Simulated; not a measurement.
Consider the ligand exchange at the Si–C bond: `[CH3][GaH]/[N]=C\[SiH3]` + `OB(O)[TeH]` → `OB(O)[Te][SiH3]` + `C=[N][GaH][CH3]`.

Program: an electronic-structure code. Geometries: PBE0-D4/def2-TZVP. ΔE: electronic, gas phase. CCSD(T)/CBS is the MP2 limit (def2-TZVPP, def2-QZVPP) plus CCSD(T) − MP2 in def2-TZVPP, frozen cores. Functionals use def2-TZVPP. B3LYP here is the variant with VWN-RPA as its local correlation; programs differ in this. Elements past krypton have def2 core potentials. For Ga, Te outer-core shells are correlated without core-valence functions, which leaves a few kJ/mol of doubt a bond. Scalar relativity is left out up to krypton. One conformer a species, not always the lowest.

`[CH3][GaH]/[N]=C\[SiH3]`:

```xyz
13

C     2.465   -0.045    0.999
Ga    0.933    1.134    0.683
N    -0.723    0.377    0.835
C    -1.717   -0.193    0.332
Si   -1.881   -0.589   -1.519
H     3.117   -0.054    0.123
H     3.058    0.310    1.845
H     2.138   -1.065    1.201
H     0.923    2.687    0.523
H    -2.556   -0.486    0.994
H    -2.050   -2.054   -1.730
H    -3.069    0.094   -2.101
H    -0.638   -0.115   -2.183
```

`OB(O)[TeH]`:

```xyz
7

O     1.147    0.826   -0.288
B     0.284   -0.215   -0.277
O     0.624   -1.299   -1.014
Te   -1.598   -0.193    0.873
H     0.875    1.574    0.243
H     0.002   -2.027   -0.995
H    -1.336    1.335    1.457
```

`OB(O)[Te][SiH3]`:

```xyz
10

O     0.210   -0.387    1.626
B     1.169    0.241    0.904
O     2.306    0.667    1.503
Te    1.084    0.644   -1.254
Si   -1.271   -0.097   -1.547
H    -0.542   -0.693    1.110
H     2.324    0.452    2.441
H    -1.407   -0.849   -2.818
H    -1.640   -1.011   -0.423
H    -2.233    1.033   -1.541
```

`C=[N][GaH][CH3]`:

Cartesian coordinates in Å:
```
C -2.099 -0.838 -0.718
N -1.281 -0.058 -0.200
Ga 0.103 0.441 0.865
C 1.882 0.469 0.044
H -2.844 -0.487 -1.451
H -2.148 -1.915 -0.493
H -0.316 0.960 2.277
H 2.286 1.483 0.041
H 2.572 -0.156 0.617
H 1.845 0.101 -0.981
```

```csv
level,ΔE (kJ/mol),difference from CCSD(T)/CBS
PBE-D4,-74.8,2.2
r2SCAN-D4,-74.9,2.1
PBE0-D4,-79.3,-2.3
B3LYP-D4,-72.0,5.0
ωB97X-V,-75.4,1.6
ωB97M-V,-74.9,2.1
B2PLYP,-74.4,2.6
PBE,-74.6,2.4
r2SCAN,-75.1,1.9
PBE0,-79.1,-2.1
B3LYP,-71.5,5.5
HF/def2-TZVPP,-76.0,1.0
MP2/def2-TZVPP,-81.5,-4.5
SCS-MP2/def2-TZVPP,-76.7,0.3
CCSD/def2-TZVPP,-73.5,3.5
CCSD(T)/def2-TZVPP,-73.2,3.8
HF/def2-QZVPP,-75.4,1.6
MP2/def2-QZVPP,-83.5,-6.5
SCS-MP2/def2-QZVPP,-78.6,-1.6
HF/CBS(def2),-75.3,1.7
MP2/CBS(def2),-85.3,-8.3
CCSD/CBS(def2),-77.3,-0.3
CCSD(T)/CBS,-77.0,0
```

Largest T1 diagnostic among the species: 0.015.

From PBE to PBE0 (25 % exact exchange), in def2-TZVPP and without D4, ΔE moves by −4.5 kJ/mol.

CCSD(T)/CBS has its own doubt, a few kJ/mol and more with outer-core shells, so smaller differences from it don't rank the levels.

Wall times of runs on species here (7 to 13 atoms): PBE-D4/def2-TZVPP single point (4 runs), 2.2 to 3.2 s each on 2 to 4 threads, plus one NVIDIA H100 GPU for one of the runs; B3LYP-D4/def2-TZVPP single point (4 runs), 2.8 to 4.2 s each on 2 to 4 threads, plus one NVIDIA H100 GPU for one of the runs; wB97X-V/def2-TZVPP single point (4 runs), 3.3 to 7.5 s each on 2 to 4 threads, plus one NVIDIA H100 GPU for one of the runs; wB97M-V/def2-TZVPP single point (4 runs), 3.8 to 10 s each on 2 to 4 threads, plus one NVIDIA H100 GPU for one of the runs; PBE0-D4/def2-TZVP relaxation (4 runs), 38 to 55 s each on 2 to 4 threads, plus one NVIDIA H100 GPU for one of the runs; PBE0-D4/def2-TZVP vibrational analysis (2 runs), 92 s to 2.5 min each on 2 to 4 threads. They ran on various AMD EPYC and Arm Neoverse processors (where recorded). Some hosts and some GPUs were shared, so the times are rough. The program was a development build.
